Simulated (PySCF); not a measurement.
CrCp(SiMe3)(CO)3, C11H14CrO3Si (singlet state).
Cartesian coordinates in Å at the PBE0-D3(BJ)/def2-SVP level; atoms count from 1:
```xyz
30
C11H14CrO3Si angstrom
Cr    -1.1995    0.0494    0.2861
C     -2.1055   -0.6742    2.1110
C     -1.9550    0.7428    2.1886
C     -0.5697    1.0389    2.1174
C      0.1363   -0.1892    1.9976
C     -0.8135   -1.2461    1.9940
H     -3.0467   -1.2206    2.1401
H     -2.7597    1.4699    2.2852
H     -0.1237    2.0317    2.1496
H      1.2173   -0.3041    1.9728
H     -0.5859   -2.3079    1.9147
Si     1.0332   -0.0102   -0.8717
C      2.1458    1.3965   -0.2587
C      1.9600   -1.6247   -0.5192
C      0.9275    0.1523   -2.7488
H      3.1139    1.3256   -0.7816
H      2.3470    1.3491    0.8219
H      1.7151    2.3828   -0.4861
H      2.1336   -1.8022    0.5526
H      1.4269   -2.4952   -0.9287
H      2.9450   -1.5727   -1.0120
H      0.3365   -0.6621   -3.1936
H      0.4794    1.1107   -3.0502
H      1.9429    0.1042   -3.1749
C     -0.9491    1.5823   -0.6458
O     -0.8505    2.5967   -1.1895
C     -2.8603    0.1832   -0.4396
O     -3.9184    0.2635   -0.8829
C     -1.1215   -1.3692   -0.8404
O     -1.1447   -2.3023   -1.5212
```

The closed-shell ground state was solved at several levels (PySCF, density fitting, gas phase, non-relativistic).

```
                          level  basis functions  HOMO (eV)  LUMO (eV)  gap (eV)  dipole (D)
 PBE0/pcSseg-1 (pcSseg-2 on Cr)              405      -6.75      -0.74      6.01        3.63
                 PBE0/def2-SVPD              459      -6.77      -0.82      5.95        3.69
B3LYP/pcSseg-1 (pcSseg-2 on Cr)              405      -6.50      -0.97      5.53        3.63
```

(1) Estimate the row for PBE/pcSseg-1 (pcSseg-2 on Cr), a basis of 405 functions; the other rows only guide the guess.

(2) Over all these levels, which gives the widest orbital gap and which the narrowest?

(3) In the pcSseg-1 (pcSseg-2 on Cr) basis, how does the gap go with the fixed share of exact exchange?

(4) How far do the dipole and the HOMO energy spread over the levels?

Results:

(1) HOMO -5.49 eV, LUMO -1.72 eV, gap 3.77 eV, dipole 3.71 D.

(2) PBE0/pcSseg-1 (pcSseg-2 on Cr) (global hybrid, 25 % exact exchange) has the widest, 6.01 eV, and PBE/pcSseg-1 (pcSseg-2 on Cr) (GGA) the narrowest, 3.77 eV. The two share the basis. From the narrowest to the widest the HOMO moves by -1.26 eV and the LUMO by +0.98 eV.

(3) PBE (0 %) 3.77 eV; B3LYP (20 %) 5.53 eV; PBE0 (25 %) 6.01 eV. Each rise in the share widens the gap here.

(4) The dipole runs from 3.63 to 3.71 D (mean 3.67 D) and the HOMO from -6.77 to -5.49 eV.

Wall times with 30 atoms in the input: B3LYP/pcSseg-1 Cr:pcSseg-2 NMR shielding, 88 s; PBE0/pcSseg-1 Cr:pcSseg-2 NMR shielding, 2.1 min; PBE/pcSseg-1 Cr:pcSseg-2 NMR shielding, 2.5 min; TDDFT PBE0/def2-SVPD, 3.4 min. They ran on 2 threads of AMD EPYC 9R45. This isn't a like-for-like benchmark. The hosts were shared, so the times are rough.
